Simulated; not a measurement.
Reactions of `[OH][SnH2][CH2][SiH3]`.

Gas-phase electronic energies from the program, PBE0-D4/def2-TZVP geometries. CBS: MP2 limit from def2 TZ/QZ plus the TZ coupled-cluster correction, frozen cores. This one scheme is used for every species. Functionals use def2-TZVPP. Elements past krypton have def2 core potentials. For Br, Sn outer-core shells are correlated without core-valence functions, which leaves a few kJ/mol of doubt a bond. Scalar relativity is left out up to krypton. Each species was taken in one conformer, which may not be the lowest.

```tsv
reaction	ωB97M-V (kJ/mol)	PBE0-D4 (kJ/mol)	CCSD(T)/CBS(def2) (kJ/mol)
`[OH][SnH2][CH2][SiH3]` + `ClC(Cl)Br` → `[OH][SnH2][Br]` + `[SiH3]CC(Cl)Cl`	-165	-165	-161
`[OH][SnH2][CH2][SiH3]` + `BN` → `[BH2][SnH2][OH]` + `NC[SiH3]`	253	248	254
`[OH][SnH2][CH2][SiH3]` + CH₃OH → `C[O][SnH2][OH]` + `C[SiH3]`	-29	-25	-27
`[OH][SnH2][CH2][SiH3]` + `NC#[C][AlH][NH2]` → `NC#[C][SnH2][OH]` + `[NH2][AlH][CH2][SiH3]`	27	28	32
`[OH][SnH2][CH2][SiH3]` + `OC(O)=S` → `OC(=S)OC[SiH3]` + `[OH][SnH3]`	97	99	107
`[OH][SnH2][CH2][SiH3]` + `[SiH3]Cl` → `[OH][SnH2][SiH2]Cl` + `C[SiH3]`	-26	-36	-21
```

Largest T1 diagnostic: 0.016, for `OC(O)=S`.

Wall-clock times of runs on species here: PBE0-D4/def2-TZVP vibrational analysis (12 runs), 9 s to 3.8 min each. They ran on 2 to 4 threads of various AMD EPYC, Arm Neoverse and Intel Xeon processors (where recorded). Some shared hosts; development build.
